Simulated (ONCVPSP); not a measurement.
# How hard is this Cu ONCV potential?

ONCVPSP 4.0.1 input, shortened (lines: element, Z, core and valence counts, functional; n l f; lmax; l rc ep ncon nbas qcut; lloc lpopt rc5 dvloc0; l nproj debl; icmod fcfact rcfact), PBE, scalar-relativistic:

```
  Cu 29.00    3    4        4      upf
    1    0    2.00
    2    0    2.00
    2    1    6.00
    3    0    2.00
    3    1    6.00
    3    2   10.00
    4    0    1.00
    2
    0    1.35    0.00    4    7    8.20
    1    0.70    0.00    4    8   11.40
    2    1.25    0.00    4    9   11.00
    4    5    0.55    3.00
    0    3    0.40
    1    3    1.10
    2    2    3.60
    2    0.25    0.85
```

In the p channel the program set the typed energies aside and used -2.651, 0.250, 1.350 Ha.

**Question.** For each optimised wave give the share of its norm inside rc, the residual kinetic energy above qcut (Ha) and the cutoffs (Ha) for errors of 10, 1, 0.1 and 0.01 mHa per electron.

**Answer.**

```
         wave  norm inside rc  residual KE  10 mHa  1 mHa  0.1 mHa  0.01 mHa
           3s           0.976      5.2e-06    13.0   16.2     20.1      31.2
           4s           0.049      1.6e-05     8.7   12.8     26.3      38.0
s projector 3           0.028      9.9e-06     7.9   11.8     24.8      33.7
           3p           0.488      2.1e-03    33.7  118.3    381.6     444.4
p projector 2           0.027      1.7e-04    24.4   34.2     76.7     478.1
p projector 3           0.025      1.7e-04    25.1   35.0     74.7     368.2
           3d           0.728      1.5e-04    46.9   54.5     74.2     273.8
d projector 2           0.094      5.4e-04    48.8   58.2    120.0     242.8
```

The occupied waves need 118 Ha and 382 Ha for 1 and 0.1 mHa. Note: ghosts flagged at negative energy: p at -649.2 eV; GHOST(+) flags only above 600 eV. A true bound ghost makes a file unfit for plane-wave use. 1 of 4 tests not solved or not reliable.

Cost: the ONCVPSP run behind this needed 4.8 s of wall time on one thread (processor not recorded).
